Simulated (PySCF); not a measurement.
PySCF input for Ga(H)(OH)2(NH3) (GaH₆NO₂), SMILES N.[OH][GaH][OH] (of its parts, which are bonded in the computed structure), neutral, multiplicity 1, PBE/pcSseg-1. The structure is a stationary point at TPSSh-D3(BJ)/def2-SVP. The structure was generated by enumeration; whether it is a known compound was not checked. The values are those of a single conformer.

```python
import numpy as np
from pyscf import gto, scf, dft
from pyscf.prop.nmr import rks as nmr

mol = gto.M(
    atom='''
    Ga   -0.30422119   -0.13422236    0.27467045
    H    -1.46212590   -1.12244300    0.64950261
    O     1.39184740   -0.31495717    0.94294225
    H     1.43091977   -0.58850983    1.86972679
    O    -0.73137753    1.58731686   -0.15645688
    H    -0.07970648    2.20747652    0.20219552
    N     0.37927480   -0.63880139   -1.65964307
    H    -0.03974805   -1.43205098   -2.14891331
    H     1.38083690   -0.81558133   -1.53359426
    H     0.26199790    0.20473382   -2.22808265
    ''',
    basis='pcSseg-1',
    charge=0,
    spin=0,
    max_memory=1600,
    verbose=3,
)
mf = dft.RKS(mol, xc='pbe')
mf.grids.level = 3
mf.conv_tol = 1e-10
mf.max_cycle = 100
mf.kernel()
n = nmr.NMR(mf)
n.verbose = 2
n.max_cycle_cphf = 60
sigma = n.kernel()
print('atom   isotropic/ppm   span/ppm')
for i, s in enumerate(sigma):
    w = np.linalg.eigvalsh((s + s.T) / 2)
    print(f'{mol.atom_symbol(i):2s}{i + 1:3d} {w.mean():14.3f} {w[2] - w[0]:11.3f}')
```

Log of the run:

```
converged SCF energy = -2133.01342599886
atom   isotropic/ppm   span/ppm
Ga  1       1434.666     330.993
H   2         26.289      18.009
O   3        286.186      74.124
H   4         30.584      21.903
O   5        284.298      65.932
H   6         30.781      19.962
N   7        216.947      26.832
H   8         29.327      16.131
H   9         29.071      14.397
H  10         29.392      14.452
```

The calculation finished and met its thresholds.
